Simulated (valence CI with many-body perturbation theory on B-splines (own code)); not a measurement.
# Ds LXXVIII: calculated level list

Computed by configuration interaction combined with many-body perturbation theory (CI+MBPT): five valence electrons over a frozen Dirac-Fock core [Ar] 3d10, radial functions for each j: 11 s, 11 p, 10 d, 8 f, 5 g, 2 h, with the one-electron correlation potential Σ1, the two-electron term Σ2, the three-electron term Σ3, Breit, model QED; selected CI, second order for the rest, scaled by the run's own slope (own B-spline code, finite nucleus).

No measured spectrum was set against this ion. As an estimate, large intervals hold to a few tenths of a per cent, small ones and those within an open d or f shell to about a per cent. Among the levels kept, up to 2300 cm⁻¹ of a level comes from second order outside the variational space, and about a tenth of that is noise between levels of different J, which matters for small intervals.

Levels 46 to 90 of 185, with energies above the lowest level, (4s^2 4p1/2^2 4p3/2) J=3/2. "Leading %" is the weight of the configuration and term that name the level; weights of strongly mixed levels are sums over their largest components and can fall short. In the jj column 3d3/2^4 stands for four electrons in 3d with j = 3/2.

```tsv
No.	Configuration	Term	J	E (× 10³ cm⁻¹)	Leading %	Leading jj	g
46	4s²4p4d²	²D°	5/2	12811	21	4s^2 4p1/2 4d3/2 4d5/2 (86 %)	1.028
47	4s²4p4d²	²H°	9/2	12815	43	4s^2 4p1/2 4d3/2 4d5/2 (75 %)	0.990
48	4s²4p4d²	⁴D°	3/2	12857	40	4s^2 4p1/2 4d3/2 4d5/2 (94 %)	1.124
49	4s²4p4d²	⁴P°	1/2	12879	49	4s^2 4p1/2 4d3/2 4d5/2 (99 %)	1.773
50	4s²4p²4f	⁴G°	5/2	13000	40	4s^2 4p1/2 4p3/2 4f5/2 (84 %)	0.920
51	4s²4p²4f	²G°	7/2	13000	46	4s^2 4p1/2 4p3/2 4f5/2 (84 %)	0.937
52	4s²4p²4f	²F°	7/2	13016	17	4s^2 4p1/2 4p3/2 4f5/2 (52 %)	1.075
53	4s²4p²4f	⁴F°	3/2	13020	70	4s^2 4p1/2 4p3/2 4f5/2 (96 %)	0.566
54	4s²4p²4f	²F°	5/2	13038	36	4s^2 4p1/2 4p3/2 4f5/2 (60 %)	1.015
55	4s²4p²4f	²D°	3/2	13125	40	4s^2 4p1/2 4p3/2 4f5/2 (71 %)	1.015
56	4s²4p²4f	²H°	9/2	13143	40	4s^2 4p1/2 4p3/2 4f5/2 (72 %)	1.010
57	4s4p²4d²	⁴F	3/2	13144	44	4s 4p1/2^2 4d3/2^2 (99 %)	0.506
58	4s²4p²4f	²F°	5/2	13167	21	4s^2 4p1/2 4d3/2 4d5/2 (53 %)	1.087
59	4s²4p²4f	²P°	1/2	13174	64	4s^2 4p1/2 4p3/2 4f5/2 (99 %)	0.429
60	4s²4p4d²	²P°	3/2	13179	20	4s^2 4p1/2 4d3/2 4d5/2 (69 %)	1.246
61	4s4p²4d²	⁴F	5/2	13223	22	4s 4p1/2^2 4d3/2^2 (99 %)	1.040
62	4s²4p4d²	²F°	7/2	13249	19	4s^2 4p1/2 4d3/2 4d5/2 (45 %)	1.123
63	4s4p²4d²	⁴P	1/2	13328	42	4s 4p1/2^2 4d3/2^2 (99 %)	2.123
64	4s²4p²4f	⁴F°	9/2	13417	45	4s^2 4p1/2 4p3/2 4f7/2 (98 %)	1.224
65	4s²4p²4f	²G°	7/2	13437	41	4s^2 4p1/2 4p3/2 4f7/2 (88 %)	1.126
66	4s²4p²4f	²D°	5/2	13446	46	4s^2 4p1/2 4p3/2 4f7/2 (98 %)	1.193
67	4s²4p²4f	²H°	11/2	13475	65	4s^2 4p1/2 4p3/2 4f7/2 (100 %)	1.140
68	4s²4p²4f	²F°	7/2	13478	71	4s^2 4p1/2 4p3/2 4f7/2 (94 %)	1.141
69	4s²4p²4f	²G°	9/2	13489	68	4s^2 4p1/2 4p3/2 4f7/2 (93 %)	1.110
70	4s²4p²4f	²F°	5/2	13564	49	4s^2 4p1/2 4p3/2 4f7/2 (97 %)	0.984
71	4s²4p²4f	²P°	3/2	13580	53	4s^2 4p1/2 4p3/2 4f7/2 (96 %)	1.118
72	4s²4p³	²P°	3/2	13766	49	4s^2 4p3/2^3 (98 %)	1.309
73	4s²4p4d²	⁴D°	7/2	14244	38	4s^2 4p1/2 4d5/2^2 (95 %)	1.234
74	4s²4p4d²	²G°	9/2	14268	36	4s^2 4p1/2 4d5/2^2 (96 %)	1.119
75	4s²4p4d²	²P°	3/2	14282	29	4s^2 4p1/2 4d5/2^2 (97 %)	1.297
76	4s²4p4d²	²F°	5/2	14297	39	4s^2 4p1/2 4d5/2^2 (98 %)	1.080
77	4s²4p4d²	²P°	1/2	14413	69	4s^2 4p1/2 4d5/2^2 (98 %)	0.647
78	4s4p²4d²	⁴F	7/2	14452	22	4s 4p1/2^2 4d3/2 4d5/2 (83 %)	1.165
79	4s4p²4d²	⁴F	5/2	14475	21	4s 4p1/2^2 4d3/2 4d5/2 (87 %)	1.175
80	4s4p²4d²	²G	9/2	14497	17	4s 4p1/2^2 4d3/2 4d5/2 (69 %)	1.144
81	4s4p²4d²	⁴P	3/2	14520	27	4s 4p1/2^2 4d3/2 4d5/2 (95 %)	1.501
82	4s4p²4d²	²G	7/2	14576	16	4s 4p1/2^2 4d3/2 4d5/2 (78 %)	0.964
83	4s4p²4d²	²F	5/2	14612	24	4s 4p1/2^2 4d3/2 4d5/2 (89 %)	1.076
84	4s4p³4f	⁴D	3/2	14626	9	4s 4p1/2^2 4d3/2 4d5/2 (57 %)	1.043
85	4s4p³4f	⁴F	5/2	14666	20	4s 4p1/2^2 4p3/2 4f5/2 (83 %)	1.038
86	4s4p³4f	⁴F	7/2	14666	18	4s 4p1/2^2 4p3/2 4f5/2 (83 %)	1.127
87	4s4p³4f	⁴D	1/2	14694	58	4s 4p1/2^2 4p3/2 4f5/2 (96 %)	0.004
88	4s4p²4d²	²P	1/2	14704	33	4s 4p1/2^2 4d3/2 4d5/2 (96 %)	1.246
89	4s4p³4f	⁴D	3/2	14710	21	4s 4p1/2^2 4p3/2 4f5/2 (57 %)	1.004
90	4s4p³4f	⁴G	9/2	14787	18	4s 4p1/2^2 4p3/2 4f5/2 (64 %)	1.173
```

Where two levels of one J and parity lie close, their mixing, g and order are uncertain.

Timing: the run behind this took 5.4 min (wall time) on one thread of Arm Neoverse V1. The host was shared with other jobs.
